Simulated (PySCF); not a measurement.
**Levels of At⁴⁸⁺ from EOM-EA-GCCSD**

Reference: closed-shell At⁴⁹⁺, [Kr]; one electron is added. Calculated with PySCF 2.14, two-component X2C-1e with screened spin-orbit coupling, an even-tempered Gaussian basis (18 s from 3 bohr⁻², ratio 2.6; 16 p from 3.9 bohr⁻², ratio 2.6; 11 d from 3.9 bohr⁻², ratio 2.6; 5 f from 4.1 bohr⁻², ratio 2.8); frozen [Ar] 3d10; the 114 highest virtual spinors dropped; of the others 74 kept and the rest restored at second order. No Breit or QED terms. Binding energies in eV.

```tsv
level	Koopmans
4d3/2	2576.7
4d5/2	2535.4
```

How does correlation move these levels?

4d3/2: second order 2578.5, EOM-CCSD 2578.3; 4d5/2: second order 2537.1, EOM-CCSD 2537.0.

For comparison, the ionisation energy of At⁴⁸⁺ is 2576 ± 4 eV (theoretical estimate listed by NIST; NIST Atomic Spectra Database, ionization energies).

Cost: the PySCF run behind this needed 11 s (wall time) on one thread of Arm Neoverse V1. The host was shared with other jobs, which can slow a run. Work shared with other runs, such as the integrals, isn't counted.
